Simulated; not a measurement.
C13H14Hf⁻, that is Hf(C7H7)(C5H4Me) with one electron more. Charge -1, multiplicity 2. Geometry PBE-D4/def2-SVP, that of the neutral singlet; atoms count from 1.

```xyz
28

Hf    0.2696   -0.3922    0.1436
C     0.6813    0.9378    2.0110
C    -0.7362    0.6880    1.9395
C    -1.4181   -0.5657    1.7395
C    -0.8512   -1.8774    1.5577
C     0.5374   -2.2599    1.5314
C     1.7017   -1.4261    1.6821
C     1.7659   -0.0030    1.8965
H     0.9740    1.9962    2.0743
H    -1.3778    1.5815    1.9525
H    -2.5098   -0.4989    1.6234
H    -1.5687   -2.6773    1.3234
H     0.7357   -3.3132    1.2831
H     2.6689   -1.9285    1.5332
H     2.7753    0.4337    1.8858
C    -0.5623    1.0756   -1.7299
C    -1.4611    2.2577   -1.5016
C     0.8714    1.0925   -1.7806
C     1.3342   -0.2227   -2.1078
C     0.1884   -1.0649   -2.2589
C    -0.9768   -0.2660   -2.0243
H    -2.4199    1.9592   -1.0341
H    -1.7037    2.7579   -2.4643
H    -0.9847    3.0143   -0.8476
H     1.5030    1.9742   -1.6092
H     2.3818   -0.5275   -2.2287
H     0.1990   -2.1319   -2.5165
H    -2.0172   -0.6135   -2.0732
```

In the def2 sets Hf takes a core potential; there is no spin–orbit coupling. The highest occupied level of the charge -1 doublet lies above zero (up to 1.84 eV). By energy differences it is unbound by 0.37 eV (vertical, against the charge 0 singlet, at PBE0-D4/def2-SVP) and held by the finite basis.

Q: Estimate the Mulliken populations from the PBE0/def2-SVP orbitals of the program.

A: 
| atom | charge (e) | spin (α − β) | d electrons |
| --- | --- | --- | --- |
| Hf1 | 0.25 | 1.09 | 2.79 |
| C2 | -0.12 | -0.02 | – |
| C3 | -0.12 | -0.02 | – |
| C4 | -0.12 | -0.02 | – |
| C5 | -0.11 | -0.02 | – |
| C6 | -0.11 | -0.02 | – |
| C7 | -0.11 | -0.02 | – |
| C8 | -0.11 | -0.02 | – |
| H9 | -0.01 | 0.01 | – |
| H10 | -0.01 | 0.01 | – |
| H11 | -0.01 | 0.01 | – |
| H12 | -0.01 | 0.01 | – |
| H13 | -0.01 | 0.01 | – |
| H14 | -0.01 | 0.01 | – |
| H15 | -0.01 | 0.01 | – |
| C16 | -0.24 | 0.00 | – |
| C17 | 0.07 | 0.00 | – |
| C18 | -0.09 | 0.00 | – |
| C19 | -0.10 | -0.01 | – |
| C20 | -0.10 | -0.01 | – |
| C21 | -0.09 | 0.00 | – |
| H22 | 0.03 | 0.00 | – |
| H23 | 0.01 | 0.00 | – |
| H24 | 0.03 | 0.00 | – |
| H25 | 0.01 | 0.00 | – |
| H26 | 0.02 | 0.00 | – |
| H27 | 0.02 | 0.00 | – |
| H28 | 0.01 | 0.00 | – |
Mulliken values depend strongly on the basis.

Q: Where does the spin sit?

A: Summed by element: Hf 1.09, C -0.16, H 0.06, of 1 unpaired in all. Largest on single atoms: Hf1 1.09, C3 -0.02, C4 -0.02.

Q: And the Mayer bond orders between heavy atoms (over 0.3)?

A: Hf1–C2 0.43 (2.33 Å); Hf1–C3 0.43 (2.32 Å); Hf1–C4 0.43 (2.33 Å); Hf1–C5 0.42 (2.34 Å); Hf1–C6 0.43 (2.34 Å); Hf1–C7 0.43 (2.34 Å); Hf1–C8 0.42 (2.34 Å); C2–C3 1.20 (1.44 Å); C2–C8 1.21 (1.44 Å); C3–C4 1.20 (1.44 Å); C4–C5 1.21 (1.44 Å); C5–C6 1.21 (1.44 Å); C6–C7 1.21 (1.44 Å); C7–C8 1.21 (1.44 Å); C16–C17 1.08 (1.50 Å); C16–C18 1.26 (1.43 Å); C16–C21 1.26 (1.43 Å); C18–C19 1.23 (1.43 Å); C19–C20 1.24 (1.43 Å); C20–C21 1.23 (1.43 Å).
